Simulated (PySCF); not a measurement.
C4H9O (SMILES C[CH]CCO), doublet, at a GFN2-xTB geometry. Base run: B3LYP/6-31G in PySCF.

Input for PySCF:
```python
from pyscf import gto, scf, dft, solvent

mol = gto.M(
    atom='''
C     2.28495574    0.29356386   -0.31870923
C     1.27390455   -0.39555219    0.51062439
C    -0.07607375   -0.69959336    0.00022314
C    -1.05955953    0.48467817    0.20203716
O    -2.36879394    0.17235047   -0.19749521
H     2.11445833    0.11008809   -1.37835200
H     2.26222377    1.38042338   -0.16228204
H     3.29176202   -0.03581254   -0.05890168
H     1.44872121   -0.46754721    1.57074274
H    -0.03692275   -0.92341275   -1.07104557
H    -0.50185075   -1.56070959    0.52226773
H    -0.68320346    1.36257618   -0.34173807
H    -1.12478930    0.73264420    1.26318285
H    -2.35940944   -0.07563256   -1.12896502
''',
    basis='6-31g',
    spin=1,
    verbose=4,
)

mf = dft.UKS(mol)
mf.xc = 'b3lyp'
mf.kernel()
```

The base run was repeated with changes; each row names its change, and settings that it needs were set with it.

```
change                                                     ΔE vs base (kJ/mol)  dipole (D)
---------------------------------------------------------  -------------------  ----------
base                                                                      0.00        1.95
model = IEF-PCM; solvent = 2-propanol; vdw_scale = 1.0                   -43.0        2.48
model = IEF-PCM; solvent = dichloromethane                              -20.53        2.28
model = C-PCM; solvent = 2-propanol                                     -23.58        2.34
model = IEF-PCM; solvent = 2-propanol; lebedev_order = 11               -22.17        2.31
model = IEF-PCM; solvent = 2-propanol                                   -22.84        2.32
model = COSMO; solvent = 2-propanol                                     -22.92        2.32
model = IEF-PCM; solvent = 2-propanol; vdw_scale = 1.4                  -13.13        2.22
model = IEF-PCM; solvent = tetrahydrofuran                              -19.71        2.26
model = IEF-PCM; solvent = 2-propanol; vdw_scale = 1.1                   -31.1        2.39
model = ddCOSMO; solvent = 2-propanol                                   -16.41        2.28
model = SS(V)PE; solvent = 2-propanol                                   -22.56        2.31
```

The base is the gas phase, so ΔE is the electrostatic part of solvation at a fixed geometry, without cavity and dispersion terms.

Open shells are given as the SCF converged; they aren't shown to be the lowest states, and a large step between rows can be another state.
